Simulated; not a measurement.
Po III, configuration [Hg] 6p2.

Calculated with a radial shooting solver on a logarithmic mesh with Libxc functionals: scalar-relativistic Kohn-Sham, PBE, spin-polarised, spherical densities, point nucleus; open shells are filled with parallel spins first (spin-orbit coupling, left out, can overturn this in heavy ions).

Energy parts (eV):
total: -603869.17
kinetic: 687782.96
electron-nucleus: -1510177.19
Hartree: 229471.82
exchange-correlation: -10946.75

Orbitals (lengths in bohr, moments of r in powers of bohr; r(max) is where P^2 peaks; r(90%) holds 90 % of the orbital's charge):
orbital  occ.  eigenvalue (eV)   <1/r>      <r^2>    r(max)  r(90%)
1s up       1        -93309.08   105.4  0.0003351  0.009470  0.0285
1s down     1        -93309.04   105.4  0.0003351  0.009470  0.0285
2s up       1        -16855.39   24.76   0.005070   0.05522   0.102
2s down     1        -16855.37   24.76   0.005070   0.05522   0.102
2p up       3        -14375.60   21.54   0.004359   0.04622  0.0974
2p down     3        -14375.58   21.54   0.004359   0.04622  0.0974
3s up       1        -4104.737   9.170    0.03256    0.1558   0.247
3s down     1        -4104.714   9.170    0.03256    0.1558   0.247
3p up       3        -3399.021   8.241    0.03395    0.1565   0.256
3p down     3        -3398.995   8.241    0.03395    0.1565   0.256
3d up       5        -2702.526   7.718    0.02815    0.1275   0.240
3d down     5        -2702.503   7.718    0.02815    0.1275   0.240
4s up       1        -968.7687   3.960     0.1544    0.3495   0.530
4s down     1        -968.7310   3.960     0.1544    0.3495   0.530
4p up       3        -737.6729   3.546     0.1775    0.3697   0.572
4p down     3        -737.6325   3.546     0.1775    0.3697   0.572
4d up       5        -477.3079   3.193     0.1979    0.3748   0.616
4d down     5        -477.2622   3.193     0.1979    0.3748   0.615
4f up       7        -191.5079   2.814     0.2190    0.3346   0.677
4f down     7        -191.4559   2.814     0.2190    0.3346   0.677
5s up       1        -190.2572   1.693     0.7328    0.7528    1.15
5s down     1        -190.1457   1.693     0.7327    0.7529    1.15
5p up       3        -124.5232   1.454     0.9546    0.8394    1.32
5p down     3        -124.4079   1.454     0.9528    0.8395    1.32
5d up       5         -51.5485   1.119      1.581    0.9972    1.75
5d down     5         -51.2367   1.125      1.556    0.9963    1.73
6s up       1         -34.5796  0.6487      4.376     1.769    2.84
6s down     1         -33.1454  0.6565      4.319     1.750    2.82
6p up       2         -21.8585  0.5105      6.848     2.176    3.57
6p down     0         -20.2132  0.5103      6.922     2.163    3.60
7s up       0         -10.9146  0.2832      22.37     4.220    6.32

The highest occupied level is 6p up at -21.858 eV. For comparison, the ionisation energy in NIST's Atomic Spectra Database is 27 eV (semi-empirical). In exact Kohn-Sham theory the highest level is minus the ionisation energy, but local and semilocal functionals leave it too shallow, through self-interaction and a potential that decays too fast; potentials with the right tail come closer. Summed over all electrons, <r^2> = 52.27 bohr^2, which gives a Langevin (diamagnetic) susceptibility term of -41.4 x 10^-6 cm^3/mol.

The calculation behind this took 0.38 s of wall time on one thread (processor not recorded).
